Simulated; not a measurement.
Lr31+, configuration [Xe] 4f14 5d4. Calculated with a radial shooting solver on a logarithmic mesh with Libxc functionals: Dirac Kohn-Sham, exchange-only PBE, spin-unpolarised, spherical densities, finite nucleus; open shells fill j = l - 1/2 first; Fermi nuclear charge, rms radius 5.95 fm (estimated from 0.836 A^(1/3) + 0.57 fm).

Normalised radial functions P(r) = r R(r) (large component), r in bohr:

r,4f5/2,5s1/2,5d5/2
0.001816,0.0000,0.3121,0.0002
0.002709,0.0000,0.3545,0.0005
0.004009,0.0000,0.3697,0.0016
0.005934,0.0002,0.3305,0.0048
0.008781,0.0006,0.2022,0.0136
0.0131,0.0023,-0.0418,0.0377
0.01939,0.0087,-0.3463,0.0954
0.02869,0.0308,-0.5370,0.2178
0.0428,0.1033,-0.3200,0.4303
0.06335,0.2992,0.3461,0.6482
0.09375,0.7281,0.7506,0.5924
0.1387,1.3942,-0.0385,-0.0512
0.207,1.9479,-1.0529,-0.8729
0.3063,1.7799,-0.0122,-0.5173
0.4533,0.9509,1.6362,0.9852
0.6763,0.2351,1.1793,1.4669
1.001,0.0201,0.2157,0.5584
1.481,0.0003,0.0075,0.0508

4f5/2: eigenvalue -1546.4 eV, 0 radial nodes, <r> = 0.282 bohr, 90 % of the charge inside 0.429 bohr. 5s1/2: eigenvalue -1327.9 eV, 4 radial nodes at r = 0.0124, 0.0527, 0.137, 0.307 bohr, <r> = 0.513 bohr, 90 % of the charge inside 0.716 bohr. 5d5/2 (empty): eigenvalue -940.93 eV, 2 radial nodes at r = 0.136, 0.354 bohr, <r> = 0.619 bohr, 90 % of the charge inside 0.876 bohr.

Cost: the calculation behind this took 0.13 s of wall time on one thread (processor not recorded).
